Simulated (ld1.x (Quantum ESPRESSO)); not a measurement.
## Ir (Z = 77): TM pseudisation with LDA (PZ), scalar-relativistic reference atom.

```json
{
  "Element": "iridium (Ir)",
  "Generator": "ld1.x (Quantum ESPRESSO) 7.5",
  "Type": "norm-conserving Troullier–Martins (Kleinman–Bylander form)",
  "Functional": "LDA (PZ)",
  "Relativity": "scalar-relativistic",
  "Frozen core": "[Kr] 4d10 4f14",
  "Valence charge": "17",
  "Reference configuration": "5s2 5p6 5d7 6s1.5 6p0 (charge +0.5)",
  "Partial waves": "5s (bound): rc 1.05 bohr; 5p (bound): rc 2.00 bohr; 5d (bound): rc 2.25 bohr",
  "Local potential": "the d channel",
  "Core correction": "Bessel-smoothed model core inside 0.70 bohr"
}
```

Occupied shells without a wave of their own: 6s. They enter only through the test configuration that unscreens the potential, and ld1.x also counts them in the model core charge.

All-electron outer shells of the reference configuration (LDA (PZ), scalar-relativistic, ld1.x):

```tsv
shell	level (eV)	outermost node (bohr)	outermost maximum (bohr)
4d	-294.91	0.21	0.42
5s	-102.34	0.50	0.89
4f	-66.58	–	0.39
5p	-58.98	0.54	1.01
5d	-11.34	0.59	1.31
6s	-10.16	1.17	2.35
6p	-4.26	1.39	3.18
```

**Question.** Does this generation succeed?

**Answer.** No. ld1.x (Quantum ESPRESSO) 7.5 stopped with "run_pseudo: Errors in PS-KS equation": the pseudo-atom solver did not find the valence states with the expected number of nodes, which is the usual sign of a ghost state. Before that it printed "Warning: n=2, l=0 expected 1 nodes, found 2".

The run behind this lasted 0.95 s of wall time on one thread (processor not recorded).
